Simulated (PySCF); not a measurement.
Geometries of 2 isomers of C4H10Se, from PBE0-D3(BJ)/def2-SVP geometry optimisation, gas phase in PySCF 2.14.0. One conformer each, no zero-point energy, no frequencies.

**Question.** Which isomer lies lower at this level?
A.
```xyz
15
angstrom
C     -0.003    1.127    0.759
C      0.094   -0.114   -0.119
C      0.342   -1.360    0.721
C     -1.166   -0.276   -0.963
Se     1.573    0.110   -1.433
H     -0.848    1.023    1.463
H     -0.165    2.033    0.157
H      0.912    1.273    1.354
H      0.429   -2.257    0.092
H     -0.496   -1.509    1.425
H      1.265   -1.269    1.314
H     -1.102   -1.158   -1.619
H     -1.350    0.610   -1.590
H     -2.038   -0.409   -0.302
H      2.626    0.239   -0.413
```
B.
```xyz
15
angstrom
C     -2.155    0.580    0.288
C     -0.879    0.108   -0.396
C     -0.043   -0.794    0.495
Se     1.592   -1.476   -0.321
C      2.582    0.193   -0.363
H     -1.933    1.147    1.206
H     -2.794   -0.271    0.574
H     -2.746    1.233   -0.372
H     -0.280    0.982   -0.702
H     -1.121   -0.432   -1.326
H     -0.608   -1.697    0.778
H      0.234   -0.287    1.434
H      2.657    0.621    0.647
H      3.592   -0.043   -0.724
H      2.122    0.919   -1.047
```

**Answer.** A. That is `CC(C)(C)[SeH]`, 4.5 kcal/mol below the other.

```csv
SMILES,atoms numbered as above,E (Eh),relative (kcal/mol),relative (kJ/mol),dipole (D)
CC(C)(C)[SeH],[CH3:1][C:2]([CH3:3])([CH3:4])[SeH:5],-2559.12739,0.0,0.0,1.60
CCC[Se]C,[CH3:1][CH2:2][CH2:3][Se:4][CH3:5],-2559.12020,4.5,18.9,1.54
```

Time and hardware: of two timed runs behind this (PBE0-D3(BJ)/def2-SVP geometry optimisation; inputs of 15 atoms), the shorter took 38 s of wall time and the longer 93 s, on one thread (processor not recorded).
